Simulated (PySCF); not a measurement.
C$_{3}$H$_{7}$Si (SMILES C1C[SiH]C1), doublet, at a GFN2-xTB geometry.

The PySCF input:
```python
from pyscf import gto, scf, cc

mol = gto.Mole()
mol.atom = '''
    C     0.07166054   -1.07389880    0.75107332
    C     1.21647703   -0.21911639    0.17752608
    Si   -0.07160241    0.97363099   -0.59501866
    C    -1.14255145   -0.50388412   -0.00456330
    H    -0.03171157   -0.90288341    1.82284416
    H     0.21309311   -2.14337808    0.59131516
    H     1.82583574   -0.77478368   -0.53242339
    H     1.88638902    0.18932069    0.93237250
    H    -0.27982443    2.23653886    0.12751811
    H    -1.99632117   -0.27937673    0.63267274
    H    -1.48854371   -1.17487564   -0.78825468
'''
mol.basis = '6-31g'
mol.spin = 1
mol.verbose = 4
mol.build()

mf = scf.UHF(mol)
mf.kernel()

mycc = cc.CCSD(mf, frozen=7)
mycc.kernel()
et = mycc.ccsd_t()
print('E(CCSD(T)) = %.10f' % (mycc.e_tot + et))
```

Problem. What does this run give for the MP2 correlation energy, coupled-cluster correlation energy (without the perturbative part), total energy, SCF-reference dipole moment, SCF-reference <S^2>, SCF-reference HOMO energy?

Solution. 
| Property | Result |
|---|---|
| MP2 correlation energy | -0.3142 Eh |
| coupled-cluster correlation energy (without the perturbative part) | -0.3599 Eh |
| total energy | -406.815298 Ha |
| SCF-reference dipole moment | 0.27 D |
| SCF-reference <S^2> | 0.753 |
| SCF-reference HOMO energy | -8.35 eV |

These values belong to the state on which the SCF converged, which isn't shown to be the lowest.
